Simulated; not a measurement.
The protactinium ion Pa11+, 80 electrons, occupied as [Hg]. All-electron calculation, Dirac Kohn-Sham, exchange-only PBE, spin-unpolarised, spherical densities, finite nucleus; Fermi nuclear charge, rms radius 5.6995 fm. Program: a radial shooting solver on a logarithmic mesh with Libxc functionals.

X-ray form factor f0, the Fourier transform of the density (f0(0) = 80):

sin(theta)/lambda (1/angstrom)  f0 (electrons)
0.05                                    79.580
0.1                                     78.353
0.15                                    76.413
0.2                                     73.898
0.25                                    70.972
0.3                                     67.796
0.4                                     61.260
0.5                                     55.115
0.6                                     49.722
0.8                                     41.224
1                                       34.927
1.25                                    28.789
1.5                                     23.903
2                                       17.434

Time and hardware: the run behind this took 0.18 s (wall time) on one thread (processor not recorded).
